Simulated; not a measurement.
MoO(NMe2)3 (C₆H₁₈MoN₃O). Total charge 0; doublet. Geometry r2SCAN-D4/def2-SVP; atoms count from 1.

```tsv
atom	x (Å)	y (Å)	z (Å)
Mo1	0.382	-0.370	-0.662
O2	1.188	-1.310	-1.842
N3	-1.492	0.005	-1.094
C4	-2.516	0.303	-0.116
C5	-1.964	0.108	-2.461
H6	-2.892	1.342	-0.220
H7	-2.124	0.184	0.906
H8	-3.390	-0.373	-0.227
H9	-1.160	-0.142	-3.171
H10	-2.807	-0.588	-2.647
H11	-2.324	1.131	-2.695
N12	1.345	1.263	-0.167
C13	1.219	1.945	1.103
C14	2.195	1.966	-1.107
H15	2.209	2.082	1.588
H16	0.582	1.369	1.793
H17	0.772	2.953	0.984
H18	2.279	1.406	-2.051
H19	1.802	2.977	-1.340
H20	3.219	2.095	-0.701
N21	0.277	-1.376	1.012
C22	1.430	-1.524	1.881
C23	-0.670	-2.464	1.177
H24	1.122	-1.530	2.947
H25	2.136	-0.693	1.736
H26	1.975	-2.472	1.691
H27	-1.534	-2.330	0.509
H28	-0.214	-3.450	0.953
H29	-1.045	-2.504	2.220
```

In the def2 sets Mo takes a core potential; there is no spin–orbit coupling. Single mean-field runs in def2-TZVP are fitted with def2-universal-jkfit. No other spin state of charge 0 was run.

**Question.** Estimate the Mulliken populations from the PBE0/def2-TZVP orbitals of the program.

**Answer.** 
```
atom  charge (e)  spin (α − β)  d electrons
 Mo1        1.12          0.94         3.92
  O2       -0.61          0.05            –
  N3       -0.40          0.01            –
  C4       -0.30          0.01            –
  C5       -0.28          0.00            –
  H6        0.13          0.00            –
  H7        0.15          0.00            –
  H8        0.13          0.01            –
  H9        0.16          0.00            –
 H10        0.12          0.00            –
 H11        0.12          0.00            –
 N12       -0.40          0.01            –
 C13       -0.30          0.01            –
 C14       -0.28          0.00            –
 H15        0.13          0.01            –
 H16        0.15          0.00            –
 H17        0.13          0.00            –
 H18        0.16          0.00            –
 H19        0.12          0.00            –
 H20        0.12          0.00            –
 N21       -0.36         -0.04            –
 C22       -0.29          0.01            –
 C23       -0.29          0.01            –
 H24        0.12          0.00            –
 H25        0.15          0.00            –
 H26        0.13          0.00            –
 H27        0.15          0.00            –
 H28        0.13          0.00            –
 H29        0.12          0.00            –
```
Mulliken values and Mayer orders depend strongly on the basis.

**Question.** Where does the spin sit?

**Answer.** Summed by element: Mo 0.94, O 0.05, N -0.03, C 0.04, H 0.01, of 1 unpaired in all. Largest on single atoms: Mo1 0.94, O2 0.05, N21 -0.04.

**Question.** And the Mayer bond orders between bonded heavy atoms (over 0.3)?

**Answer.** Mo1–O2 1.96 (1.71 Å); Mo1–N3 1.05 (1.96 Å); Mo1–N12 1.05 (1.96 Å); Mo1–N21 1.06 (1.96 Å); N3–C4 0.96 (1.45 Å); N3–C5 0.97 (1.45 Å); N12–C13 0.96 (1.45 Å); N12–C14 0.97 (1.45 Å); N21–C22 0.96 (1.45 Å); N21–C23 0.96 (1.45 Å).
